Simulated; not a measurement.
The same group exchange along the group B, Al, Ga, In.

Computed with an electronic-structure code on PBE0-D4/def2-TZVP structures; ΔE is electronic, products minus reactants. CCSD(T)/CBS adds triple-zeta CCSD(T) − MP2 to the extrapolated MP2 energy (def2 sets, frozen cores). DFT in def2-TZVPP. Elements past krypton have def2 core potentials. For Ga, In outer-core shells are correlated without core-valence functions, which leaves a few kJ/mol of doubt a bond. Scalar relativity is left out up to krypton.

| reaction | PBE0-D4 (kJ/mol) | CCSD(T)/CBS(def2) (kJ/mol) |
| --- | --- | --- |
| `B[SiH2][SiH3]` + `FC1=C(F)N1` → `FC1=C([SiH3])N1` + `B[SiH2]F` | -251 | -285 |
| `[AlH2][SiH2][SiH3]` + `FC1=C(F)N1` → `FC1=C([SiH3])N1` + `F[SiH2][AlH2]` | -239 | -272 |
| `[SiH3][SiH2][GaH2]` + `FC1=C(F)N1` → `FC1=C([SiH3])N1` + `F[SiH2][GaH2]` | -242 | -274 |
| `[SiH3][SiH2][InH2]` + `FC1=C(F)N1` → `FC1=C([SiH3])N1` + `F[SiH2][InH2]` | -241 | -271 |

Largest T1 diagnostic: 0.014, for `FC1=C([SiH3])N1`.

Wall times of runs on species here (6 to 10 atoms): PBE0-D4/def2-TZVPP single point (10 runs), 1.1 to 4.9 s each; PBE0-D4/def2-TZVP vibrational analysis (10 runs), 31 s to 3.1 min each. They ran on 2 threads of various Arm Neoverse and Intel Xeon processors. The hosts were shared, and the program was a development build.
